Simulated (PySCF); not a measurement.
Isomers of C7H11F3O, from PBE0-D3(BJ)/def2-SVP geometry optimisation, gas phase (PySCF). One conformer each, no zero-point energy, no frequencies.

Task: Which isomer lies lowest at this level?
A. `[CH3:1][C@@H:2]1[CH2:3][CH2:4][CH2:5][C@@H:6]1[O:7][C:8]([F:9])([F:10])[F:11]` with C5–C6–O7–C8 103°, C1–C2–C3–C4 -163°, C2–C3–C4–C5 18°, C3–C4–C5–C6 8°, C4–C5–C6–O7 83°: A = 1788, B = 787.4, C = 661.4 MHz, dipole 2.55 D
B. `[F:1][C:2]([F:3])([F:4])[CH2:5][CH2:6][C@H:7]1[CH2:8][CH2:9][O:10][CH2:11]1` with C2–C5–C6–C7 179°, C5–C6–C7–C8 64°, C6–C7–C8–C9 152°, C7–C8–C9–O10 -9°, C8–C9–O10–C11 -16°, C9–O10–C11–C7 35°: A = 2948, B = 426.2, C = 406.8 MHz, dipole 1.37 D
C. `[F:1][CH2:2][C@@H:3]1[CH2:4][O:5][CH2:6][C@H:7]([CH:8]([F:9])[F:10])[CH2:11]1` with F1–C2–C3–C4 180°, C6–C7–C8–F9 57°, C2–C3–C4–O5 179°, C3–C4–O5–C6 62°, C4–O5–C6–C7 -61°, O5–C6–C7–C8 180°: A = 1752, B = 633.0, C = 515.5 MHz, dipole 1.35 D

Result: A. That is `C[C@@H]1CCC[C@@H]1OC(F)(F)F`, 12.4 kcal/mol below the next.

| SMILES | mapped SMILES | E (Eh) | relative (kcal/mol) | relative (kJ/mol) | dipole (D) |
| --- | --- | --- | --- | --- | --- |
| C[C@@H]1CCC[C@@H]1OC(F)(F)F | [CH3:1][C@@H:2]1[CH2:3][CH2:4][CH2:5][C@@H:6]1[O:7][C:8]([F:9])([F:10])[F:11] | -647.00271 | 0.0 | 0.0 | 2.55 |
| FC(F)(F)CC[C@H]1CCOC1 | [F:1][C:2]([F:3])([F:4])[CH2:5][CH2:6][C@H:7]1[CH2:8][CH2:9][O:10][CH2:11]1 | -646.98301 | 12.4 | 51.7 | 1.37 |
| FC[C@@H]1COC[C@H](C(F)F)C1 | [F:1][CH2:2][C@@H:3]1[CH2:4][O:5][CH2:6][C@H:7]([CH:8]([F:9])[F:10])[CH2:11]1 | -646.96475 | 23.8 | 99.7 | 1.35 |

Run times: 3 timed runs behind this (PBE0-D3(BJ)/def2-SVP geometry optimisation; inputs of 22 atoms) needed 2.2 to 24 min of wall time each, on 1 to 2 threads of Intel Xeon at 2.5 GHz or Intel Xeon at 2.8 GHz (where recorded). Some hosts were shared with other jobs, which can slow a run.
